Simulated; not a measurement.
Values are calculated unless marked as measured or tabulated.
Level of theory: scalar-relativistic Kohn-Sham, LDA (Slater exchange, Perdew-Wang correlation), spin-unpolarised, spherical densities, finite nucleus; Fermi nuclear charge, rms radius of each element as measured or else 0.836 A^(1/3) + 0.57 fm (a radial shooting solver on a logarithmic mesh with Libxc functionals). Response by self-consistent Sternheimer equations with the Hartree and adiabatic LDA kernel, the relativistic mass of each level held fixed and spin-orbit coupling left out. For heavy and open-shell atoms this level of theory can miss by tens of per cent. Rank Np, Cd, Po3+, Li2+, Lu (NIST ground configurations) by static dipole polarisability, largest first.

Answer. Np 143.6, Lu 138.8, Cd 44.67, Po3+ 10.64, Li2+ 0.06620 bohr^3.

Timing: 5 timed runs behind this took 0.07 to 1.4 s of wall time each (median 1 s), on one thread (processor not recorded).
